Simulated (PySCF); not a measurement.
Highest occupied level (eV) of eight silicon and germanium compounds: PBE beside r2SCAN, computed with PySCF for isolated molecules in the bases named; differences from unrounded values. The eight are the first of their class met in an unordered collection, after screening for sound electronic states; none was chosen by its value. Each molecule has one DFT geometry for both levels.

```json
[
 {"molecule": "C2H5FO2Si, SMILES C[Si@H](F)C(=O)O", "basis": "def2-TZVP", "r2SCAN": "-6.82"},
 {"molecule": "Se(SiH3)(OSiH3) (H6OSeSi2), SMILES [SiH3]O[Se][SiH3]", "basis": "def2-TZVP", "r2SCAN": "-5.98"},
 {"molecule": "ClH6NSSi2, SMILES N[SiH2]S[SiH2]Cl", "basis": "def2-TZVP", "r2SCAN": "-6.57"},
 {"molecule": "C2H7ClSi2, SMILES [Si@H]1(Cl)[SiH2]CC1", "basis": "def2-TZVP", "r2SCAN": "-6.64"},
 {"molecule": "(1-methylcyclobutyl)silane (C5H12Si), SMILES CC1([SiH3])CCC1", "basis": "def2-TZVP", "r2SCAN": "-6.72"},
 {"molecule": "Ge(SiH3)2 (GeH6Si2), SMILES [SiH3][Ge][SiH3] (connectivity only; charge and spin as stated), neutral, multiplicity 1", "basis": "def2-TZVPD", "r2SCAN": "-5.89"},
 {"molecule": "C3H5ClOSi, SMILES C1[Si@H](OC=C1)Cl", "basis": "def2-TZVP", "r2SCAN": "-5.82"},
 {"molecule": "CH8N2Si3, SMILES C1=N[SiH2][SiH2]N[SiH2]1", "basis": "def2-TZVP", "r2SCAN": "-5.41"}
]
```

### Question
Estimate the PBE values and say how PBE differs from r2SCAN over the set. (Estimate from the structure and the level; the computed values follow.)

### Answer

```tsv
molecule	PBE	difference
C2H5FO2Si, SMILES C[Si@H](F)C(=O)O	-6.53	0.30
Se(SiH3)(OSiH3) (H6OSeSi2), SMILES [SiH3]O[Se][SiH3]	-5.72	0.27
ClH6NSSi2, SMILES N[SiH2]S[SiH2]Cl	-6.27	0.30
C2H7ClSi2, SMILES [Si@H]1(Cl)[SiH2]CC1	-6.39	0.25
(1-methylcyclobutyl)silane (C5H12Si), SMILES CC1([SiH3])CCC1	-6.52	0.21
Ge(SiH3)2 (GeH6Si2), SMILES [SiH3][Ge][SiH3] (connectivity only; charge and spin as stated), neutral, multiplicity 1	-5.70	0.19
C3H5ClOSi, SMILES C1[Si@H](OC=C1)Cl	-5.62	0.20
CH8N2Si3, SMILES C1=N[SiH2][SiH2]N[SiH2]1	-5.20	0.21
```
PBE lies below r2SCAN in 0 and above it in 8 of the eight; the mean signed difference is 0.24 and the largest 0.30 eV.
